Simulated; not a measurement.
Values are calculated unless marked as measured or tabulated.
Species: the polonium ion Po9+. Configuration: [Xe] 4f14 5d7. Level of theory: Dirac Kohn-Sham, LDA (Slater exchange, Perdew-Wang correlation), spin-unpolarised, spherical densities, point nucleus; open shells fill j = l - 1/2 first (a radial shooting solver on a logarithmic mesh with Libxc functionals).

Spin-orbit splittings of the eigenvalues, e(l+1/2) - e(l-1/2), with zeta = 2 splitting/(2l+1) and mean radii in bohr:

shell,occ.,splitting (eV),zeta (eV),<r> j=l-1/2,<r> j=l+1/2
2p,6,2455,1636,0.05293,0.06210
3p,6,551.5,367.7,0.1588,0.1754
3d,10,116.5,46.61,0.1521,0.1571
4p,6,137.2,91.50,0.3703,0.4053
4d,10,25.64,10.25,0.4076,0.4186
4f,14,6.024,1.721,0.4243,0.4302
5p,6,28.99,19.32,0.8410,0.9183
5d,7,4.253,1.701,1.053,1.079

Timing: the run behind this took 0.18 s of wall time on one thread (processor not recorded).
